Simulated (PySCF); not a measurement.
**Levels along the 19-electron series**

One electron added to the closed shell [Ar]: EOM-EA-CCSD calculated with PySCF 2.14, two-component X2C-1e with screened spin-orbit coupling, each ion in its own even-tempered basis, [Ne] frozen, the virtual space cut to natural spinors and corrected at second order; no Breit or QED terms. Binding energy of 3d3/2 and energies of the other levels above it, in eV.

```tsv
ion	3d3/2 binding	3d5/2 − 3d3/2	4s1/2 − 3d3/2	NIST ionisation energy
Bi⁶⁴⁺	7130.6	129.72	2812.9	7137 ± 24 (t)
At⁶⁶⁺	7566.8	145.16	2971.5	7570 ± 40 (t)
Rn⁶⁷⁺	7789.1	152.99	3050.4	7800 ± 40 (t)
Fr⁶⁸⁺	8016.2	161.89	3131.1	8020 ± 50 (t)
Ra⁶⁹⁺	8245.8	170.42	3212.5	8250 ± 50 (t)
Ac⁷⁰⁺	8478.5	179.26	3294.2	8480 ± 60 (t)
Th⁷¹⁺	8715.8	189.27	3376.4	8720 ± 60 (t)
Pa⁷²⁺	8955.8	198.87	3459.2	8960 ± 70 (t)
Cm⁷⁷⁺	10209.0	254.40	3877.3	10220 ± 120 (t)
Bk⁷⁸⁺	10469.9	266.41	3958.0	10480 ± 120 (t)
```

Each ion has its own basis, which adds noise of up to about 0.1 % of the binding energies along the series.

NIST values marked (s) are semi-empirical, (t) theoretical.
